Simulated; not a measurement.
Reactions of `O[Si](O)(F)F`.

Isolated molecules relaxed with PBE0-D4/def2-TZVP; ΔE leaves out vibrations. CCSD(T)/CBS adds triple-zeta CCSD(T) − MP2 to the extrapolated MP2 energy (def2 sets, frozen cores). This one scheme is used for every species, atoms too. DFT in def2-TZVPP. B3LYP here is the variant with VWN-RPA as its local correlation; programs differ in this. Open shells (•) are unrestricted, without spin–orbit coupling. Spin–orbit coupling would lower the free atoms: a little for F, O, Si. Bonds to Se are less sure, by a few kJ/mol each and by 10 to 20 or more in all where they break to atoms, as the def2 sets lack core-valence functions. Scalar relativity is left out up to krypton. Each species was taken in one conformer, which may not be the lowest.

```
                                                           reaction  CCSD(T)/CBS(def2) (kJ/mol)
                          `O[Si](O)(F)F` → 2 F• + 2 H• + 2 O• + Si•                        3102
                       `O[Si](O)(F)F` + HCl → `O[Si](O)(F)Cl` + H–F                          53
                     `O[Si](O)(F)F` + CH₃OH → `CO[Si](O)(F)F` + H₂O                          -5
`O[Si](O)(F)F` + `C=CCOC(F)(F)F` → `C=C[Si](O)(O)F` + `FCOC(F)(F)F`                           ?
                   `O[Si](O)(F)F` + H₂Se → `O[Si](O)(F)[SeH]` + H–F                           ?
                        `O[Si](O)(F)F` + CH₄ → `C[Si](O)(O)F` + H–F                         146
                 `O[Si](O)(F)F` + `[OH]`• → `[O][Si](O)(F)F`• + H₂O                          24
                       `O[Si](O)(F)F` + H• → `[O][Si](O)(F)F`• + H₂                           ?
          `O[Si](O)(F)F` + `N[SiH2]F` → `O[Si](O)(F)N[SiH2]F` + H–F                          72
                            `O[Si](O)(F)F` → `[OH]`• + `O[Si](F)F`•                         602
```

(1) Fill in the missing values. (Estimate.)

Largest T1 diagnostic: 0.014, for `[O][Si](O)(F)F`•.

## Answers

(1) Computed: `O[Si](O)(F)F` + `C=CCOC(F)(F)F` → `C=C[Si](O)(O)F` + `FCOC(F)(F)F`: +186.7 kJ/mol; `O[Si](O)(F)F` + H₂Se → `O[Si](O)(F)[SeH]` + H–F: +93.5 kJ/mol; `O[Si](O)(F)F` + H• → `[O][Si](O)(F)F`• + H₂: +93.1 kJ/mol.

Wall-clock times of runs on species here (2 to 13 atoms): PBE0-D4/def2-TZVPP single point (20 runs), 0.05 to 12 s each on 2 to 4 threads, plus one NVIDIA H100 GPU for 2 of the runs; PBE0-D4/def2-TZVP vibrational analysis (17 runs), 0.15 s to 3 min each on 2 to 4 threads, plus one NVIDIA H100 GPU for one of the runs. They ran on various AMD EPYC, Arm Neoverse and Intel Xeon processors (where recorded). Some hosts and some GPUs were shared with other jobs. The program was a development build.
